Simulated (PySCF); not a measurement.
Geometries of 2 isomers of CH5F3GaN, from PBE0-D3(BJ)/def2-SVP geometry optimisation, gas phase in PySCF. One conformer each, no zero-point energy, no frequencies.

Problem. Which is lower in electronic energy at this level?
A.
```xyz
11
angstrom
Ga    -0.294   -0.340   -1.507
N     -0.222   -0.496    0.533
C      0.470    0.669    1.110
H      0.255   -1.366    0.777
H     -1.175   -0.577    0.893
H      0.504    0.629    2.208
H      1.491    0.696    0.707
H     -0.051    1.577    0.779
F      1.426   -0.421   -1.858
F     -1.025    1.256   -1.631
F     -1.279   -1.711   -1.980
```
B.
```xyz
11
angstrom
N      1.444   -0.253   -0.256
Ga    -0.076    1.048    0.467
C     -1.435   -0.379   -0.023
F     -2.727   -0.121    0.213
F     -1.344   -0.692   -1.347
F     -1.155   -1.546    0.624
H      2.399    0.099   -0.188
H      1.249   -0.468   -1.235
H      1.388   -1.132    0.260
H      0.272    1.156    1.995
H      0.024    2.262   -0.526
```

Solution. A. That is `C[NH2]->[Ga]([F])([F])[F]` (Ga(NH2Me)F3), 87.3 kcal/mol below the other.

```tsv
SMILES	atoms numbered as above	E (Eh)	relative (kcal/mol)	relative (kJ/mol)	dipole (D)
C[NH2]->[Ga]([F])([F])[F]	–	-2319.22121	0.0	0.0	6.61
[NH3+][GaH2-][C](F)(F)F	[NH3+:1][GaH2-:2][C:3]([F:4])([F:5])[F:6]	-2319.08203	87.3	365.4	5.39
```

Cost: of two timed runs behind this (PBE0-D3(BJ)/def2-SVP geometry optimisation; inputs of 11 atoms), the shorter took 69 s of wall time and the longer 77 s, on one thread of Arm Neoverse V1. The hosts were shared with other jobs, which can slow a run.
